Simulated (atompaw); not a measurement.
**fluorine (F) PAW (atompaw): all-electron and pseudo phase curves**

fluorine (F), PAW, made with atompaw 4.2.0.5 (PBE, scalar-relativistic). Core [He], reference 2s2 2p5. Waves: 2s (bound): rc 1.80 bohr; 2s channel at 0.4 Ry: rc 0.80 bohr; 2p (bound): rc 1.80 bohr; 2p channel at 0.45 Ry: rc 1.80 bohr. Local part: troulliermartins scheme with l = 2 at -0.5 Ry, radius 1.45 bohr. Core correction: smooth core density matched at 1.25 bohr. Augmentation charge: besselshape compensation charge, radius 1.45 bohr; PAW radius 1.80 bohr; waves and projectors: custom rrkj vanderbiltortho.

The phase is arctan(r·u′/u) with u = r·R(r), unwrapped; energies in Ry, scanned from -4 to 5 Ry. A pole is an energy at which the radial function vanishes at the test radius. The pseudo phase is shifted by a multiple of π to meet the all-electron one at the reference energy, and phase errors are pseudo minus all-electron; the curves can meet again beyond the range given. Levels narrower than the energy grid can be missing from the lists of poles.

```csv
channel,radius (bohr),reference energy (Ry),"poles, all-electron","poles, pseudo",unbroken range about the reference energy with phases within 0.05 rad,phase error 1 Ry above the reference energy (rad)
s,1.81,-2.20,-1.67,-1.67,the whole range,+0.000
p,1.81,-0.82,-0.21,-0.21,below 2.4,-0.000
```

Phases in the p channel:

| E (Ry) | all-electron | pseudo |
| --- | --- | --- |
| -4.00 | 1.278 | 1.273 |
| -3.52 | 1.253 | 1.248 |
| -3.04 | 1.218 | 1.214 |
| -2.56 | 1.167 | 1.163 |
| -2.08 | 1.079 | 1.075 |
| -1.60 | 0.873 | 0.869 |
| -1.12 | 0.025 | 0.023 |
| -0.64 | -1.272 | -1.272 |
| -0.16 | -1.589 | -1.589 |
| 0.32 | -1.718 | -1.718 |
| 0.80 | -1.804 | -1.804 |
| 1.28 | -1.882 | -1.884 |
| 1.76 | -1.970 | -1.979 |
| 2.24 | -2.085 | -2.118 |
| 2.72 | -2.260 | -2.371 |
| 3.20 | -2.556 | -2.920 |
| 3.68 | -3.051 | -3.747 |
| 4.16 | -3.628 | -4.239 |
| 4.64 | -4.026 | -4.465 |

The atompaw run behind this took 1.5 s on one thread (processor not recorded).
